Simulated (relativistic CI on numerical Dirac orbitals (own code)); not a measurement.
## No3+: 4f photoemission

Computed with this model: Dirac-Coulomb-Breit CI, separate exchange-only KLI orbitals for each configuration, model QED (radiative potential, 1s self-energy scaled to tabulated hydrogen-like ionisation energies), valence Slater integrals scaled by 0.8, multiplet model of photoemission in the sudden approximation; configurations [Rn] 5f13 → [Xe] 4f13 5d10 5f13 6s2 6p6; 300 K; Lorentzian 0.35 eV and Gaussian 0.6 eV FWHM. Energies are those of the free ion, without screening or charge transfer. The energies are binding energies and can lie tens of eV above those of solids. S is read from ⟨S²⟩ = S(S + 1).

Field parameters in Wybourne normalisation; cubic f-shell fields have B⁴₄ = √(5/14) B⁴₀ and B⁶₄ = −√(7/2) B⁶₀. The field is a parameter set, without covalency.

Computed curve for C2v, B20 = -1170, B22 = 140, B40 = -1140, B42 = -980, B44 = 940, B60 = 1510, B62 = 440, B64 = 1010, B66 = 640 cm⁻¹, scaled to 100 at the maximum (points under 2 are left out and the grid is thinned):

Energy (eV), Intensity and a bar:
```
    660.2        2.1 
    660.6        3.3 
    660.9        5.2 #
    661.3       13.7 ####
    661.6       34.5 ##########
    662.0       69.6 #####################
    662.3       77.5 #######################
    662.7       87.0 ##########################
    663.1       62.1 ##################
    663.4       32.3 #########
    663.8       16.2 ####
    664.1       23.0 ######
    664.5       60.1 ##################
    664.8       76.0 #######################
    665.2       45.5 #############
    665.5       22.0 ######
    665.9       18.2 #####
    666.3       18.5 #####
    666.6       13.0 ###
    667.0       10.6 ###
    667.3        7.1 ##
    667.7        3.7 
    668.0        4.2 #
    668.4        4.7 #
    668.8        2.2 
    681.8        2.6 
    682.2        4.3 #
    682.5        7.4 ##
    682.9       23.1 ######
    683.2       58.4 #################
    683.6      100.0 ##############################
    683.9       81.5 ########################
    684.3       54.5 ################
    684.7       74.6 ######################
    685.0       62.7 ###################
    685.4       27.5 ########
    685.7       15.4 ####
    686.1        7.1 ##
    686.4        3.8 #
    686.8        2.2
```

The ground state has S = 0.50, and the centroid lies at 672.39 eV.
